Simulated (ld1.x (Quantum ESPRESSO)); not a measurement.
# Cr (Z = 24): RRKJ pseudisation with PBE, scalar-relativistic reference atom.

* Element: Cr
* Generator: ld1.x (Quantum ESPRESSO) 7.5
* Type: norm-conserving RRKJ (Kleinman–Bylander form)
* Functional: PBE
* Relativity: scalar-relativistic
* Frozen core: [Ne] 3s2
* Valence charge: 12
* Reference configuration: 3p6 3d4 4s2 4p0
* Partial waves: 4s (bound): rc 2.00 bohr; 3p (bound): rc 1.40 bohr; 3d (bound): rc 0.95 bohr
* Local potential: the d channel
* Core correction: a·sin(br)/r model core inside 0.85 bohr

(1) Does the generator finish with these settings?

Results:

(1) No. ld1.x (Quantum ESPRESSO) 7.5 stopped with "compute_chi: n is too large": the Bessel-function wave could not be built (negative determinant in compute_phi), and the routine for χ then failed on it.

The run behind this lasted 0.1 s of wall time on one thread (processor not recorded).
